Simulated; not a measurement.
Consider the redistribution: `BB1CN1` + `[F][AlH][O][SiH3]` → `[BH2][AlH][O][SiH3]` + `FB1CN1`.

Program: an electronic-structure code. Geometries: PBE0-D4/def2-TZVP. ΔE: electronic, gas phase. CCSD(T)/CBS adds triple-zeta CCSD(T) − MP2 to the extrapolated MP2 energy (def2 sets, frozen cores). This one scheme is used for every species. DFT in def2-TZVPP. HSE06 is defined as in plane-wave codes. One conformer a species, not always the lowest.

`BB1CN1`:

Z-matrix (Å, degrees):
```
C
B 1 1.590
N 1 1.443 2 52.8
H 1 1.088 2 121.4 3 101.4
H 1 1.090 2 118.9 3 -105.3
B 2 1.632 1 146.8 3 176.0
H 3 1.003 1 134.0 2 -154.0
H 6 1.198 2 121.0 1 -76.7
H 6 1.197 2 122.0 1 98.7
```

`[F][AlH][O][SiH3]`:

```xyz
8

F     1.327   -2.281    1.193
Al    0.054   -1.818    0.261
O    -0.152   -0.197   -0.084
Si   -0.087    1.423   -0.235
H    -0.929   -2.906   -0.279
H     0.469    1.778   -1.566
H    -1.456    1.989   -0.114
H     0.775    2.012    0.823
```

`[BH2][AlH][O][SiH3]`:

```xyz
10

B    -0.814    2.321   -0.629
Al    0.815    1.092   -0.046
O     0.513   -0.551    0.215
Si    0.058   -2.092    0.426
H    -1.521    2.880    0.163
H    -1.100    2.518   -1.777
H     2.309    1.584    0.168
H     0.270   -2.500    1.841
H    -1.384   -2.263    0.096
H     0.852   -2.988   -0.457
```

`FB1CN1`:

Z-matrix (Å, degrees):
```
C
B 1 1.541
N 1 1.497 2 52.5
H 1 1.090 2 122.0 3 -99.9
H 1 1.090 2 122.0 3 99.9
F 2 1.314 1 153.5 3 180.0
H 3 1.002 1 133.3 2 -179.8
```

| level | ΔE (eV) |
| --- | --- |
| LDA (SPW92) | 1.21 |
| PBE-D4 | 1.20 |
| HSE06-D4 | 1.16 |
| ωB97X-V | 1.18 |
| CAM-B3LYP | 1.21 |
| CCSD(T)/def2-SVP | 1.02 |
| SCS-MP2/def2-TZVPP | 1.23 |
| SCS-MP2/def2-QZVPP | 1.26 |

(1) What does CCSD(T)/CBS give? (Estimate.)

Largest T1 diagnostic among the species: 0.015.

## Answers

(1) The calculation gave: +1.23 eV. The listed levels differ from it by -0.02, -0.03, -0.07, -0.05, -0.02, -0.21, 0.00, 0.03 eV.

From PBE to PBE0 (25 % exact exchange), in def2-TZVPP and without D4, ΔE moves by −0.04 eV. Leaving LDA and LC-ωPBE aside and taking each functional with its dispersion term where it has one, the values, not all of them listed here, spread over 0.12 eV, from HSE06-D4 to r2SCAN-D4.

CCSD(T)/CBS has its own doubt, a few kJ/mol and more with outer-core shells, so smaller differences from it don't rank the levels.

Wall-clock times of runs on species here (7 to 10 atoms): CCSD(T)/def2-SVP single point (4 runs), 1.5 to 2.9 s each on 2 threads; PBE-D4/def2-TZVPP single point (4 runs), 1.7 to 3.1 s each on 2 threads; r2SCAN-D4/def2-TZVPP single point (4 runs), 3.3 to 6.5 s each on 2 threads; CCSD(T)/def2-QZVPP single point, 15 s on one NVIDIA H100 GPU, with 2 threads; PBE0-D4/def2-TZVP relaxation (4 runs), 15 to 35 s each on 2 threads; PBE0-D4/def2-TZVP vibrational analysis (4 runs), 56 s to 2.2 min each on 2 threads. They ran on various AMD EPYC and Arm Neoverse processors. The hosts and some GPUs were shared, so the times are rough. The program was a development build.
